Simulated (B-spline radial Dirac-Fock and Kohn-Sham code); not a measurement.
## 1s emission of Ra²⁺

System: radium as Ra²⁺, 1s2 2s2 2p6 3s2 3p6 3d10 4s2 4p6 4d10 4f14 5s2 5p6 5d10 6s2 6p6.

Level of theory: one-electron (LDA, Dirac) transition rates at Dirac-Fock energies; a radial finite-basis atomic code.

```
line  multipole  energy (eV)  rate (s⁻¹)  share (%)
K-L1         M1      84670.3    9.51e+13     0.0824
K-L2         E1      85425.0    3.42e+16       29.6
K-L3         E1      88464.4    5.59e+16       48.5
K-M1         M1      99079.5    3.03e+13     0.0263
K-M2         E1      99418.9    6.28e+15       5.44
K-M3         E1     100117.3    1.23e+16       10.7
K-M4         E2     100658.5    2.03e+14      0.176
K-M5         E2     100801.2    2.37e+14      0.206
K-N2         E1     102844.7    1.54e+15       1.34
K-N3         E1     103024.0    3.11e+15       2.69
K-N4         E2     103267.6    5.74e+13     0.0498
K-N5         E2     103300.8    6.72e+13     0.0583
K-O2         E1     103709.9    3.48e+14      0.302
K-O3         E1     103748.9    6.95e+14      0.602
K-P2         E1     103892.5    5.88e+13     0.0510
K-P3         E1     103898.7    1.13e+14     0.0983
```

The listed lines hold 100.0 % of the radiative rate. The radiative width is 75.9 eV in the length form and 77.7 eV in the velocity form; the two differ because the transition energies are not eigenvalue differences of the potential that gave the orbitals. Kα2/Kα1 is 0.611 and Kβ/Kα is 0.279.

Values without a named source are computed, but for edge energies of neutral atoms, which are taken from tables.
